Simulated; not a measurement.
Reactions of C2H7BZn (`BC[CH2][ZnH]`).

Calculated with an electronic-structure code (gas phase, PBE0-D4/def2-TZVP geometries, no zero-point term in ΔE). CBS: MP2 limit from def2 TZ/QZ plus the TZ coupled-cluster correction, frozen cores. This one scheme is used for every species. Double bonds are as drawn, so ΔE can hold a change between cis and trans. Functionals use def2-TZVPP. B3LYP here is the variant with VWN-RPA as its local correlation; programs differ in this. For Ge outer-core shells are correlated without core-valence functions, which leaves a few kJ/mol of doubt a bond. Scalar relativity is left out up to krypton. One conformer a species, not always the lowest.

```csv
reaction,r2SCAN-D4 (kJ/mol),B3LYP-D4 (kJ/mol),B2PLYP (kJ/mol),CCSD(T)/CBS(def2) (kJ/mol)
`BC[CH2][ZnH]` + `BC=C` → `BBC=C` + `C[CH2][ZnH]`,4,6,8,11
`BC[CH2][ZnH]` + `[CH3][AlH][OH]` → `B[O][AlH][CH3]` + `C[CH2][ZnH]`,-142,-148,-149,-141
`BC[CH2][ZnH]` + `[NH2][GeH3]` → `B[NH][GeH3]` + `C[CH2][ZnH]`,-146,-151,-153,-148
`BC[CH2][ZnH]` + H–F → `BF` + `C[CH2][ZnH]`,-145,-149,-153,-139
`BC[CH2][ZnH]` + `C/C=C\F` → `BC/C(C)=C\F` + `[CH3][ZnH]`,-42,-30,-32,-34
```

Largest T1 diagnostic: 0.014, for `[CH3][ZnH]`.

Wall-clock times of runs on species here (2 to 14 atoms): PBE0-D4/def2-TZVPP single point (13 runs), 0.15 to 3.5 s each; PBE0-D4/def2-TZVP vibrational analysis (10 runs), 1.2 s to 2.2 min each. They ran on 2 to 4 threads of various AMD EPYC and Arm Neoverse processors (where recorded). Some hosts were shared, and the program was a development build.
